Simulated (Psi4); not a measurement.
CH2F (SMILES [CH2]F), doublet, at a GFN2-xTB geometry.

Here is a job for Psi4.
```
memory 2 GB

molecule {
0 2
C     0.00052334    0.46021569    0.46078947
F    -0.00116407   -0.45465534   -0.50735425
H    -0.95081668    0.65452567    0.91257266
H     0.95815328    0.67607827    0.88887881
}

set {
  basis aug-cc-pvtz
  reference uks
}

energy('blyp')
print_variables()
```

**Question.** What dipole moment does Psi4 1.11 with BLYP/aug-cc-pVTZ give?

**Answer.** 1.14 D

**Question.** What <S^2> does BLYP/aug-cc-pVTZ give?

**Answer.** 0.753

**Question.** Estimate the total energy that BLYP/aug-cc-pVTZ returns for this input.

**Answer.** -139.1039 Eh

These values belong to the state on which the SCF converged, which isn't shown to be the lowest.
